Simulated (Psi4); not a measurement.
Cl₂La, doublet, geometry from GFN2-xTB (such geometries of metal compounds can be far from the true shape) (the multiplicity is a formal guess) (core potentials on La). Base run: M06-2X/def2-SVP (Psi4).

The Psi4 input:
```
memory 2 GB

molecule {
0 2
  La    0.36485616   -0.02410135    0.43097571
  Cl    0.88248530    0.35302679   -1.96996053
  Cl   -2.10582653   -0.27221638    0.52492433
}

set basis def2-svp
set reference uks

energy('m06-2x')
print_variables()
```

Each row names what was changed in the base input (with any setting that the change needs).

```json
[
 {"change": "base", "ΔE vs base (eV)": "0.00", "<S^2>": "0.751", "SCF cycles": "10", "dipole (D)": "5.19"},
 {"change": "charge = 0; multiplicity = 4", "ΔE vs base (eV)": "6.18", "<S^2>": "3.763", "SCF cycles": "21", "dipole (D)": "0.22"},
 {"change": "charge = -1; multiplicity = 1", "ΔE vs base (eV)": "?", "<S^2>": "0.000", "SCF cycles": "8", "dipole (D)": "-"},
 {"change": "charge = 0; multiplicity = 6", "ΔE vs base (eV)": "14.73", "<S^2>": "8.761", "SCF cycles": "71", "dipole (D)": "4.25"},
 {"change": "charge = 1; multiplicity = 1", "ΔE vs base (eV)": "?", "<S^2>": "0.000", "SCF cycles": "8", "dipole (D)": "-"},
 {"change": "charge = 1; multiplicity = 3", "ΔE vs base (eV)": "10.99", "<S^2>": "2.016", "SCF cycles": "17", "dipole (D)": "-"},
 {"change": "charge = 2; multiplicity = 2", "ΔE vs base (eV)": "21.94", "<S^2>": "0.773", "SCF cycles": "12", "dipole (D)": "-"}
]
```

Question: Fill in the missing entries.

Answer: 
- charge = -1; multiplicity = 1, ΔE vs base (eV): -1.06
- charge = 1; multiplicity = 1, ΔE vs base (eV): 6.03

Open shells are given as the SCF converged; they aren't shown to be the lowest states, and a large step between rows can be another state.

All states are at the same geometry, so the differences are vertical. Another spin state of an ion may lie lower. Anions depend strongly on diffuse functions, and one that lies above the neutral species isn't bound at this level. A row whose <S^2> is well above S(S+1) is a mixture of spin states.
